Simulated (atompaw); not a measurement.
oxygen (O): PAW (atompaw) pseudisation with PBEsol, scalar-relativistic reference atom.

Input for atompaw 4.2.0.5:

```
O 8
GGA-PBESOL scalarrelativistic loggrid 1500 logderivrange -4 5 226
2 2 0 0 0 0
2 1 4
0 0 0
c
v
v
2
2.30 2.25 1.65 1.85
y
0.6
n
y
1
n
y
0.35
n
custom rrkj vanderbiltortho sinc
3 0 troulliermartins
1.05
1.05
2.30
2.30
1.95
PWSCFOUT
UPFDX 0.0125d0 UPFXMIN -7.d0 UPFZMESH 8.d0
END
```

Command:

```bash
atompaw < O.input > O.log
```

Resulting log (summary file):

```
Completed calculations for O (AE)

 Exchange-correlation type: GGA, Perdew-Burke-Ernzerhof modified (PBEsol)

 Radial integration grid is logarithmic
 r0 =   9.4606701E-04 h =   7.5685361E-03   n =      1500 rmax =   8.0000000E+01

 Scalar relativistic calculation

 AEatom converged in  27 iterations
   nz     =   8.00
   delta  =       8.222372376415E-17

 All Electron Orbital energies:
  n  l      occupancy      energy
  1  0      2.0000000E+00 -3.7688118E+01
  2  0      2.0000000E+00 -1.7498997E+00
  2  1      4.0000000E+00 -6.5959283E-01

 Total energy
   Total                    :     -149.49770934213134

 ---
 Completed calculations for O (SC)

 Exchange-correlation type: GGA, Perdew-Burke-Ernzerhof modified (PBEsol)

 Radial integration grid is logarithmic
 r0 =   9.4606701E-04 h =   7.5685361E-03   n =      1500 rmax =   8.0000000E+01

 Scalar relativistic calculation

 SCatom converged in   1 iterations
   nz     =   8.00
   delta  =       2.052039689916E-17

 Valence Electron Orbital energies:
  n  l      occupancy      energy
   2  0      2.0000000E+00 -1.7498997E+00
   2  1      4.0000000E+00 -6.5959283E-01

 Total energy
   Total                    :     -149.49770934340512
   Valence                  :      -40.63524457508488

 PAW parameters:
       lmax =            2
         rc =    2.3153365158118442
        irc =         1032
   rc_shape =    2.2633364908806954
    rc_vloc =    1.6592703692682738
    rc_core =    1.8588670699377647
   Vloc: Norm-conserving Troullier-Martins with l= 3;e=   0.0000E+00
   Projector type: RRKJ pseudization + Vanderbilt ortho.
   Sinc^2 compensation charge shape zeroed at   2.2633E+00

 Number of basis functions     5
 No.   n  nodes  l      Energy         Cp coeff         Occ
  1    2    1    0   -0.1749900E+01  0.3463352E+02  0.2000000E+01
  2  999    2    0    0.6000000E+00  0.4241226E+02  0.0000000E+00
  3    2    0    1   -0.6595928E+00  0.7139885E+01  0.4000000E+01
  4  999    1    1    0.1000000E+01 -0.1521980E+02  0.0000000E+00
  5  999    0    2    0.3500000E+00 -0.2597987E+03  0.0000000E+00

 Eigenvalues of overlap operator (in the basis of projectors):
    1        8.17110348E-01
    2        2.19231975E+00
    3        3.01649192E+02
    4        3.78299145E+02
    5        7.04347386E+03

 Orbital leakage outside PAW augmentation regions
   orb  is_core?  %out_of_sphere
   1 0    T           0.00
   2 0    F           3.26
   2 1    F           8.67

 Summary of PAW energies
   Total valence energy     :    -40.63524658497372
   Smooth energy            :     -1.54386085715213
   One center               :    -39.09138572782159
   Smooth kinetic           :      7.70179514666667
   Vloc energy              :     -5.88868720760230
   Smooth exch-corr         :     -3.55251210607217
   One-center xc            :    -12.46477028836052
```

The run took about 1.9 s on one core of a shared server CPU.
